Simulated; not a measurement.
Fm IV, configuration [Rn] 5f10 7d1 (not the ground configuration). Method: Dirac Kohn-Sham, PBEsol, spin-unpolarised, spherical densities, finite nucleus; open shells fill j = l - 1/2 first; Fermi nuclear charge, rms radius 5.89 fm (estimated from 0.836 A^(1/3) + 0.57 fm); computed with a radial shooting solver on a logarithmic mesh with Libxc functionals.

X-ray form factor f0, the Fourier transform of the density (f0(0) = 97):

sin(theta)/lambda (1/angstrom)  f0 (electrons)
0.05                                    95.794
0.1                                     92.938
0.15                                    89.328
0.2                                     85.136
0.25                                    80.546
0.3                                     75.908
0.4                                     67.428
0.5                                     60.421
0.6                                     54.695
0.8                                     45.852
1                                       39.270
1.25                                    32.990
1.5                                     27.967
2                                       20.402

The run behind this needed 0.28 s on one thread (processor not recorded).
